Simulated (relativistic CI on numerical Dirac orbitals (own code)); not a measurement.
Es XI: q coefficients and field-shift factors

These numbers are calculated, not measured: Dirac-Coulomb-Breit CI, KLI orbitals optimised for each configuration, derivatives by finite differences, unscaled Slater integrals, QED left out (own radial code, finite nucleus).

Configurations in the expansion (outside the closed core [Xe] 4f14 5d10 6s2): 5f⁷6p². The list is cut by size and lacks configurations that can hold low levels.

With x = (α/α₀)² − 1 an excitation energy changes as ω = ω₀ + qx; K = 2q/ω₀ is the relative enhancement. Terms are leading LS components, so labels can repeat. The field-shift factor is F = δν/δ⟨r²⟩ for the transition from the lowest level.

Lowest level 5f⁷6p² ¹⁰P°7/2.

| Level | ω₀ (cm⁻¹) | q (cm⁻¹) | F (GHz/fm²) |
| --- | --- | --- | --- |
| 5f⁷6p² ⁴D°7/2 | 26556.6 | -18290 | 0.531 |
| 5f⁷6p² ⁶D°5/2 | 34786.9 | -6527 | 3.42 |
| 5f⁷6p² ⁶I°7/2 | 36595.2 | -4219 | 4.11 |
| 5f⁷6p² ⁶I°9/2 | 38205.9 | -8953 | 3.51 |
| 5f⁷6p² ⁶P°3/2 | 40192.1 | -1956 | 5.8 |
| 5f⁷6p² ⁶I°17/2 | 42401.5 | -5469 | 5.54 |
| 5f⁷6p² ⁶I°11/2 | 43381.3 | -2908 | 5.71 |
| 5f⁷6p² ⁶I°13/2 | 45415.3 | -1368 | 6.31 |
| 5f⁷6p² ⁶D°9/2 | 45693.2 | 30.83 | 5.27 |
| 5f⁷6p² ⁶I°15/2 | 46371.1 | 1181 | 6.71 |
| 5f⁷6p² ⁴D°7/2 | 49638.2 | -3346 | 5.98 |
| 5f⁷6p² ⁶G°5/2 | 52344.5 | -4337 | 5.26 |
| 5f⁷6p² ⁶I°7/2 | 53929.9 | 3539 | 7.14 |

At this charge energies of transitions that change n are usually good to better than 1 %, and those within a shell (Δn = 0) to a few per cent. Terms inside the open d or f shell come out 10 to 20 % too wide with unscaled integrals. Levels and lines within the n = 5 or 6 shells can be off by up to 10 % or somewhat more, and those that change n by about 2 %, since core polarisation is missing.

Task: Which transition from the lowest level has the largest |K|?

Result: 5f⁷6p² ⁴D°7/2 at 26556.6 cm⁻¹, K = -1.38.
